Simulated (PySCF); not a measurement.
Geometry:
```csv
atom,x (Å),y (Å),z (Å)
W1,-0.151,0.285,-1.753
O2,0.036,-0.081,0.488
C3,1.121,0.390,1.295
C4,0.661,0.176,2.726
C5,-0.238,-1.050,2.596
C6,-0.925,-0.802,1.266
H7,1.310,1.442,1.039
H8,2.021,-0.199,1.049
H9,1.503,0.029,3.417
H10,0.081,1.044,3.077
H11,0.366,-1.970,2.550
H12,-0.954,-1.156,3.423
H13,-1.191,-1.719,0.720
H14,-1.831,-0.180,1.369
C15,-0.321,0.593,-3.701
O16,-0.422,0.771,-4.836
C17,1.833,-0.194,-2.038
O18,2.933,-0.448,-2.244
C19,-2.138,0.786,-1.539
O20,-3.246,1.077,-1.470
C21,0.374,2.265,-1.545
O22,0.669,3.373,-1.490
C23,-0.676,-1.678,-2.094
O24,-0.973,-2.757,-2.348
```

- σ from GIAO-KT2/pcSseg-1 (def2-TZVP on W)
- PBE0-D3(BJ)/def2-SVP geometry
- run in PySCF 2.14.0 with density-fitted response routines
- one conformer, in vacuum, scalar relativity only through the core potential, equivalent nuclei averaged

References, each an isolated molecule treated in the same way: ¹³C (σ = 183.22 ppm), ¹H (σ = 31.18 ppm) against TMS; ¹⁷O (σ = 330.66 ppm) vs H2O.

| atoms | nucleus | count | δ (ppm) |
| --- | --- | --- | --- |
| O18/O20/O22/O24 | ¹⁷O | 4 | 383.6 |
| C4/C5 | ¹³C | 2 | 30.8 |
| C15 | ¹³C | 1 | 200.8 |
| O16 | ¹⁷O | 1 | ? |
| C17/C19/C21/C23 | ¹³C | 4 | 188.7 |
| C3/C6 | ¹³C | 2 | ? |
| H9/H10/H11/H12 | ¹H | 4 | 1.83 |
| H7/H8/H13/H14 | ¹H | 4 | ? |
| O2 | ¹⁷O | 1 | 14.8 |

Q: Complete the table.

A: 
- C3/C6: 80.9 ppm, carbon bonded to C, O, 2 H
- H7/H8/H13/H14: 3.72 ppm, hydrogen on a carbon bonded to C, O
- O16: 405.8 ppm, oxygen bonded to C

W is described by an effective core potential, so it has no shielding of its own here; spin–orbit effects on the atoms bonded to it, which can be large, are absent, and the values of these neighbours are rough. Shifts are as computed, not scaled to solution data. Of 1328 compounds with measured shifts, 309 miss one by over three times the rms of a fit or turn the order of signals round; such compounds aren't used in these exercises. Signals without a measured value on file couldn't be tested in this way. Unscaled 17O shifts of doubly bonded oxygen tend to come out too high, by tens of ppm or more. Experimental scales use liquid or dissolved standards, which lie at an offset from isolated H2O (liquid H2O: subtract about 36 ppm).

Run time: the KT2/pcSseg-1 W:def2-TZVP NMR shielding run behind this (24 atoms in its input) took 1.9 min of wall time on 2 threads of AMD EPYC 7B13, with a peak memory of 2.6 GiB. The host was shared with other jobs.
